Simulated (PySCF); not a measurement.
Several orderings of computed values.

Each SMILES stands for a single optimised conformer of the isolated species, non-relativistic unless stated; the electronic structure was computed with PySCF and density fitting.

The conformers computed, where there is a choice (atom-mapped SMILES and torsion angles):
- `[CH2:1]=[C:2]1[CH:3]=[C:4]([SiH2:5][CH:6]([Cl:7])[Cl:8])[C:9]1=[CH2:10]`: C3–C4–Si5–C6 79°, C4–Si5–C6–Cl7 -61°
- `[CH3:1][S:2][C:3]1=[CH:4][CH:5]=[C:6]([CH2:7][F:8])[SiH2:9]1`: C1–S2–C3–C4 180°, C5–C6–C7–F8 -176°
- `[F:1][CH2:2][SiH2:3][NH:4][Si@@H:5]([F:6])[CH:7]1[CH2:8][CH2:9]1`: F1–C2–Si3–N4 49°, C2–Si3–N4–Si5 165°, Si3–N4–Si5–F6 30°, N4–Si5–C7–C8 170°
- `[CH3:1][N:2]([CH3:3])[Si@@H:4]([CH3:5])[N:6]([CH3:7])[SiH3:8]`: C1–N2–Si4–C5 -169°, N2–Si4–N6–C7 -57°
- `[CH:1]#[C:2][SiH2:3][N:4]([SiH2:5][SiH3:6])[SiH2:7][N:8]=[CH2:9]`: C2–Si3–N4–Si5 109°, Si3–N4–Si5–Si6 -104°, Si3–N4–Si7–N8 154°, N4–Si7–N8–C9 -137°
- `[CH3:1][N:2]([CH3:3])[SiH:4]([SiH3:5])[N:6]([CH3:7])[CH3:8]`: C1–N2–Si4–Si5 171°, N2–Si4–N6–C7 -161°
- `[NH2:1][SiH2:2][SiH2:3][C:4]([F:5])([F:6])[CH:7]1[CH2:8][CH2:9]1`: N1–Si2–Si3–C4 145°, Si2–Si3–C4–F5 45°, Si3–C4–C7–C8 -54°, H–N1–Si2–Si3 -54°, H–N1–Si2–Si3 168°

The conformers of `C=CC[C@@H]1O[Si@@H](F)O[SiH2]1` aren't listed.

Question: Rank by HOMO energy, lowest first (PBE0/pcSseg-1 at GFN2-xTB geometries).
A. `C1(CF)[SiH2]C(=CC=1)SC`
B. `FC[SiH2]N[Si@@H](F)C1CC1`
C. `CN(C)[Si@@H](C)N(C)[SiH3]`
D. `C=C1C(C([SiH2]C(Cl)Cl)=C1)=C`

Answer: B (-7.56 eV), D (-6.93 eV), C (-6.26 eV), A (-5.66 eV).

Question: Give the two extremes of that set in hartree.

Answer: `FC[SiH2]N[Si@@H](F)C1CC1`: -0.278 Eh; `CSC1=CC=C(CF)[SiH2]1`: -0.208 Eh.

Question: Rank by HOMO–LUMO gap, lowest first (PBE0/pcSseg-1 at GFN2-xTB geometries).
A. `C=CC[C@@H]1O[Si@@H](F)O[SiH2]1`
B. `C=C1C=C([SiH2]C(Cl)Cl)C1=C`
C. `C#C[SiH2]N([SiH2][SiH3])[SiH2]N=C`
D. `CSC1=CC=C(CF)[SiH2]1`
E. `CN(C)[Si@@H](C)N(C)[SiH3]`

Answer: D (4.09 eV), B (5.31 eV), C (5.97 eV), E (7.04 eV), A (7.46 eV).

Question: By how much do the two ends of that ranking differ?

Answer: By 3.37 eV, between `C=CC[C@@H]1O[Si@@H](F)O[SiH2]1` and `CSC1=CC=C(CF)[SiH2]1`.

Question: Rank by dipole moment, lowest first (PBE0/pcSseg-1 at GFN2-xTB geometries).
A. `C#C[SiH2]N([SiH2][SiH3])[SiH2]N=C`
B. `N[SiH2][SiH2]C(F)(F)C1CC1`
C. `CSC1=CC=C(CF)[SiH2]1`
D. `CN(C)[SiH]([SiH3])N(C)C`

Answer: C (0.29 D), D (1.00 D), B (1.82 D), A (2.26 D).

Timing: 8 timed runs behind this (PBE0/pcSseg-1 NMR shielding; inputs of 18 to 24 atoms) took 42 s to 1.9 min of wall time each (median 95 s), on one thread of Arm Neoverse N1 or Arm Neoverse V1. The hosts were shared with other jobs.
